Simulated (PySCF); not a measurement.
All of these have the formula C5H7F2N. Method used: TDDFT PBE0/def2-SVPD, vertical, gas phase, core orbitals frozen in the response (PySCF 2.14.0, density-fitted response routines). Geometries: GFN2-xTB; one conformer of each isolated species. Triplets are in the Tamm–Dancoff approximation.

A. `FCC1CNCC=1F`
B. `CC[C@H](C#N)C(F)F`
C. `F[C@@H](C[C@H](F)C#N)C`

Lowest singlet levels (six at most, fewer where fewer were computed) with oscillator strengths:

1. 7.29 eV (f 0.001); 8.06 eV (f 0.005); 8.34 eV (f 0.006); 8.44 eV (f 0.001); 8.57 eV (f 0.003); 8.88 eV (f 0.004); T1 6.26 eV
2. 5.71 eV (f 0.014); 6.23 eV (f 0.002); 6.62 eV (f 0.006); 6.81 eV (f 0.112); 6.90 eV (f 0.138); 7.10 eV (f 0.014); T1 4.31 eV
3. 7.83 eV (f 0.000); 8.16 eV (f 0.010); 8.19 eV (f 0.002); 8.97 eV (f 0.018); 9.06 eV (f 0.039); 9.14 eV (f 0.011); T1 6.43 eV

Question: Match each spectrum to its molecule.

Answer: 1 = C, 2 = A, 3 = B.
- A: S1 at 5.71 eV, HOMO→LUMO (91%); Löwdin shares by element: HOMO nitrogen 48%, carbon 26% or more (atoms not listed hold the other 27%); LUMO carbon 63% or more, fluorine 7% or more (atoms not listed hold the other 31%); HOMO -6.93 and LUMO 0.06 eV.
- B: S1 at 7.83 eV, HOMO-1→LUMO+1 (51%), HOMO→LUMO (21%), HOMO→LUMO+2 (8%); Löwdin shares by element: HOMO carbon 40% or more, nitrogen 26% (atoms not listed hold the other 35%); LUMO carbon 30% or more, nitrogen 15%, hydrogen 15% or more (atoms not listed hold the other 40%); HOMO -9.64 and LUMO 0.18 eV.
- C: S1 at 7.29 eV, HOMO→LUMO (78%), HOMO-2→LUMO (10%); Löwdin shares by element: HOMO carbon 28% or more, nitrogen 26%, fluorine 9% or more (atoms not listed hold the other 36%); LUMO carbon 42% or more, nitrogen 29%, fluorine 13% or more (atoms not listed hold the other 16%); HOMO -9.67 and LUMO -0.39 eV.

Run times: 3 timed runs behind this (TDDFT PBE0/def2-SVPD; inputs of 15 atoms) took 42 to 80 s of wall time each, on one thread of Arm Neoverse N1 or Intel Xeon at 2.7 GHz (where recorded). Some hosts were shared with other jobs, which can slow a run.
